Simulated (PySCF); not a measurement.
Intended: C3H8N (SMILES C[CH]NC), doublet, geometry from GFN2-xTB, BLYP/6-31G, TDA (PySCF).

PySCF was given this input:
```python
from pyscf import gto, scf, dft, tdscf

mol = gto.Mole()
mol.atom = '''
    C     1.341791    0.824817    0.333674
    C     0.803040   -0.325119   -0.438862
    N    -0.579912   -0.483520   -0.584170
    C    -1.456909   -0.138659    0.507845
    H     1.044644    0.774975    1.383040
    H     2.427855    0.811949    0.287835
    H     1.000158    1.793817   -0.055895
    H     1.365356   -0.683104   -1.285854
    H    -0.819063   -1.366454   -1.017383
    H    -1.278509   -0.736502    1.412678
    H    -2.488411   -0.288548    0.190895
    H    -1.320175    0.912274    0.757929
'''
mol.basis = '6-31g'
mol.charge = 0
mol.spin = 1
mol.verbose = 3
mol.build()

mf = dft.UKS(mol)
mf.xc = 'blyp'
mf.max_cycle = 2
mf.kernel()
td = mf.TDA()
td.nstates = 5
td.kernel()
td.analyze()
```

It wrote (shortened):

```
SCF not converged.
SCF energy = -173.530407984344 after 2 cycles  <S^2> = 0.75127996  2S+1 = 2.0012796

WARN: Ground state SCF is not converged

Excitation energies (eV)
[2.12017793 3.05493916 4.18361663 4.34108613 4.80249051]

** Excitation energies and oscillator strengths **
Excited State   1:      2.12018 eV    584.78 nm  f=0.0018
Excited State   2:      3.05494 eV    405.85 nm  f=0.0017
Excited State   3:      4.18362 eV    296.36 nm  f=0.0207
Excited State   4:      4.34109 eV    285.61 nm  f=0.0033
Excited State   5:      4.80249 eV    258.17 nm  f=0.0354
```

Task: Find the mistake and give the fix.

Result: The response ran on an unconverged SCF. The run doesn't converge: `WARN: Ground state SCF is not converged`. Mend: converge the SCF first.
```diff
 mf.xc = 'blyp'
-mf.max_cycle = 2
 mf.kernel()
```
The mended run converges to -173.67611 Eh.
